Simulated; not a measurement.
The numbers below are computed, except where a source is named.
Q: Isoelectronic series with 3 electrons, all held in the configuration [He] 2s1, which need not be the ground one along the series. Code: a radial shooting solver on a logarithmic mesh with Libxc functionals. Model: scalar-relativistic Kohn-Sham, r2SCAN, spin-polarised, spherical densities, finite nucleus; open shells are filled with parallel spins first (spin-orbit coupling, left out, can overturn this in heavy ions); meta-GGA in the generalised Kohn-Sham scheme; Fermi nuclear charge, rms radius of each element as measured or else 0.836 A^(1/3) + 0.57 fm. Total energies (hartree) and mean radii <r> (bohr):

ion     E (hartree)    2s up  1s down    1s up
Li         -7.48070    3.805   0.5791   0.5765
K16+     -388.96389   0.3360  0.08023  0.08020
Co24+    -800.82050   0.2301  0.05571  0.05570
Br32+   -1365.67259   0.1740  0.04244  0.04243
Tc40+   -2090.16612   0.1390  0.03406  0.03406
Sb48+   -2983.36437   0.1150  0.02826  0.02825
Pr56+    -4057.3615  0.09734  0.02396  0.02396
Ho64+    -5328.1325  0.08372  0.02064  0.02063
Re72+    -6817.0200  0.07280  0.01795  0.01795
Pa88+   -10574.1460  0.05607  0.01382  0.01382
Es96+   -12936.6007  0.04937  0.01214  0.01215
Bh104+  -15719.6781  0.04339  0.01064  0.01064

Estimate the row of Bi80+.

A: E (hartree) -8552.6510; 2s up 0.06376; 1s down 0.01572; 1s up 0.01572.

Cost: 13 timed runs behind this took 0.04 to 0.23 s of wall time each (median 0.05 s), on one thread (processor not recorded).
